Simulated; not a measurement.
Species: the erbium ion Er4+. Configuration: [Kr] 4d10 4f10 5s2 5p5.75 6p0.25 (fractional occupations, a model configuration). All-electron calculation, scalar-relativistic Kohn-Sham, PBE, spin-unpolarised, spherical densities, point nucleus. Program: a radial shooting solver on a logarithmic mesh with Libxc functionals.

X-ray form factor f0, the Fourier transform of the density (f0(0) = 64):

sin(theta)/lambda (1/angstrom),f0 (electrons)
0.05,63.414
0.1,61.766
0.15,59.322
0.2,56.373
0.25,53.174
0.3,49.929
0.4,43.836
0.5,38.643
0.6,34.318
0.8,27.541
1,22.635
1.25,18.599
1.5,16.074
2,12.577

Cost: the calculation behind this took 0.15 s of wall time on one thread (processor not recorded).
